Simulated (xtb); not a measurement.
Here is a job for xtb.
```
$ xtb mol.xyz --gfn 2 --chrg -1 --vomega --json

# file mol.xyz
7

C      0.11500632     0.05201120    -0.05302050
O      0.26258741     1.21666153    -0.49561643
O     -1.20825450    -0.24327257     0.45360888
H     -1.68617274     0.58417768     0.31791387
C      0.98094306    -0.97998349     0.03343690
H      0.68003939    -1.92741954     0.44895840
H      1.99577385    -0.87603609    -0.31331037
```

Question: What does this run give for the vertical electron affinity (with the method's empirical shift), vertical ionisation energy (with the method's empirical shift)?

Answer: 
| Item | Value |
|---|---|
| vertical electron affinity (with the method's empirical shift) | -11.33 eV |
| vertical ionisation energy (with the method's empirical shift) | 2.25 eV |

The molecule is already an anion, so the electron affinity is for making a dianion. The extra electron isn't bound and only the small atom-centred basis holds it on the molecule, so this value is no physical electron affinity.
